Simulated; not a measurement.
Total energies of CH3FGeO, SMILES `[F][GeH]1[CH2][O]1`.

```xyz
7

F    -1.938    0.722    0.865
Ge   -0.246    0.388    0.753
C     0.367   -0.644   -0.698
O     0.414    0.792   -0.876
H     0.440    1.032    1.944
H     1.337   -1.137   -0.676
H    -0.374   -1.153   -1.313
```

Total charge 0; spin multiplicity 1. Correlated methods include outer-core shells of Ge, which these sets cover unevenly. Scalar relativity is left out up to krypton. The structure was optimised at the PBE0-D4/def2-TZVP level. Basis def2-TZVPP, the Gaussian-basis code of the program.

RPA on PBE orbitals: Hartree–Fock energy of these orbitals -2289.28496 Eh, correlation -1.39117 Eh (frozen core).

| functional | energy without D4 (Eh) | D4 term (kJ/mol) |
| --- | --- | --- |
| LDA (SPW92) | -2287.36962 | – |
| PBE | -2291.52611 | -11.1 |
| r2SCAN | -2291.95513 | -2.5 |
| B97M-V | -2291.61764 | – |
| B3LYP | -2292.10882 | -18.1 |
| r2SCAN0 | -2291.90144 | -3.0 |
| HSE06 (plane-wave form) | -2291.56814 | -8.6 |
| BHLYP | -2291.93766 | -13.8 |
| CAM-B3LYP | -2292.11428 | -9.3 |
| LC-ωPBE | -2291.66403 | – |
| ωB97X-V | -2291.80048 | – |
| ωB97M-V | -2291.88121 | – |
| B2PLYP | -2291.55992 | – |
| PBE-QIDH | -2291.22163 | – |

(1) Give the same for revPBE, BLYP, PBE0, r2SCANh. (Estimate.)

B3LYP takes the VWN-RPA correlation (the form of Gaussian; ORCA's B3LYP/G). HSE06 is the plane-wave form, built on full-range PBE exchange. The double hybrids freeze the cores in their second-order part.

Results:

(1) The program gave:
```csv
functional,energy without D4 (Eh),D4 term (kJ/mol)
revPBE,-2291.83530,-35.0
BLYP,-2292.08501,-24.9
PBE0,-2291.57693,-9.2
r2SCANh,-2291.93298,-2.7
```

LC-ωPBE has ω = 0.4 bohr⁻¹.

Wall times of runs on this molecule (7 atoms): LC-wPBE/def2-TZVPP single point, 2.6 s; PBE0-D4/def2-TZVPP single point, 3.1 s; wB97X-V/def2-TZVPP single point, 8 s; wB97M-V/def2-TZVPP single point, 11 s; PBE0-D4/def2-TZVP relaxation, 32 s; PBE0-D4/def2-TZVP vibrational analysis, 1.8 min. They ran on 2 threads of Arm Neoverse V1. The hosts were shared, so the times are rough. The program was a development build.
